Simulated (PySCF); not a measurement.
## Basis-set dependence of BAt at CCSD(T)

PySCF, RHF reference; singlet, unpaired electrons none; De to B + At without counterpoise correction. Frozen cores follow the default of each basis and core potential.

```csv
basis,relativity,functions,Re (Å),ωe (cm⁻¹),De (eV),frozen orbitals
cc-pVDZ/cc-pVDZ-PP,scalar-relativistic core potentials,37,2.259,535,3.11,5
def2-SVP,scalar-relativistic core potentials,40,2.243,538,3.13,5
def2-SVPD,scalar-relativistic core potentials,55,2.250,527,3.14,5
def2-TZVPP,scalar-relativistic core potentials,81,2.228,544,3.35,5
```

(1) How does each smaller set differ from the one with most functions, def2-TZVPP?

Correlated steps freeze 5 core orbitals. Correlated levels converge slowly with the basis: in double zeta they bind strong bonds too weakly, by up to about 1 eV, and carry superposition errors of some tenths. These are scalar-relativistic numbers at best; spin–orbit coupling would shift them, the dissociation energy most. Where the molecule has an RHF reference, its open-shell atoms are computed with UHF. The CCSD T1 diagnostic is raised in BAt, a sign that a single reference may not be enough there.

Results:

(1) cc-pVDZ/cc-pVDZ-PP: +3.1 pm, -1.7 % in ωe, -0.24 eV in De; def2-SVP: +1.5 pm, -1.1 % in ωe, -0.22 eV in De; def2-SVPD: +2.2 pm, -3.1 % in ωe, -0.21 eV in De. All at CCSD(T); the set with most functions is neither the basis-set limit nor always the best.
